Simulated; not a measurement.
Ionisation ladder of cadmium, from Cd XXIII to Cd XXXI. Each ion is in the ground configuration listed by NIST, and IE = E(next ion) - E(this ion). Calculated with a radial shooting solver on a logarithmic mesh with Libxc functionals: scalar-relativistic Kohn-Sham, r2SCAN, spin-unpolarised, spherical densities, finite nucleus; meta-GGA in the generalised Kohn-Sham scheme; Fermi nuclear charge, rms radius 4.6087 fm.

\begin{tabular}{lrrrrrrrrr}
species & configuration & E (hartree) & IE, Delta-SCF (eV) & -e(HOMO) (eV) & HOMO & <r> HOMO (bohr) & IE, NIST (eV) & kind & error (eV) \\ \hline
Cd XXIII & [Ar] 3d8 & -5353.53779 & 1105.3 & 1070.9 & 3d & 0.315 & 1095 & theory & +10.3 \\
Cd XXIV & [Ar] 3d7 & -5312.91977 & 1175.6 & 1140.5 & 3d & 0.310 & 1167 & theory & +8.6 \\
Cd XXV & [Ar] 3d6 & -5269.71906 & 1247.3 & 1211.5 & 3d & 0.306 & 1237 & theory & +10.3 \\
Cd XXVI & [Ar] 3d5 & -5223.88094 & 1320.5 & 1284.0 & 3d & 0.302 & 1320 & theory & +0.5 \\
Cd XXVII & [Ar] 3d4 & -5175.35164 & 1395.2 & 1358.0 & 3d & 0.298 & 1401 & theory & -5.8 \\
Cd XXVIII & [Ar] 3d3 & -5124.07845 & 1471.3 & 1433.4 & 3d & 0.294 & 1477 & theory & -5.7 \\
Cd XXIX & [Ar] 3d2 & -5070.00986 & 1548.7 & 1510.2 & 3d & 0.290 & 1558 & theory & -9.3 \\
Cd XXX & [Ar] 3d1 & -5013.09588 & 1627.4 & 1588.3 & 3d & 0.287 & 1635 & theory & -7.6 \\
Cd XXXI & [Ar] & -4953.28874 & 1874.4 & 1839.3 & 3p & 0.317 & 1852 & semi-emp. & +22.4 \\
\end{tabular}

Reference values: NIST Atomic Spectra Database (exp. = measured, semi-emp. = semi-empirical, theory = theoretical value adopted there). The ionisation energy per charge of the ion left behind rises most, in proportion, at Cd XXXI ([Ar]), from 54.248 to 60.464 eV. Spin polarisation and multiplet splitting are left out, so open shells lie too high by an amount that depends on their filling.

Beside tabulated values, note that spin-unpolarised runs miss the spin-polarisation part of the exchange energy of open shells.

Cost: 10 timed runs behind this took 0.05 to 2.7 s of wall time each (median 0.05 s), on one thread (processor not recorded).
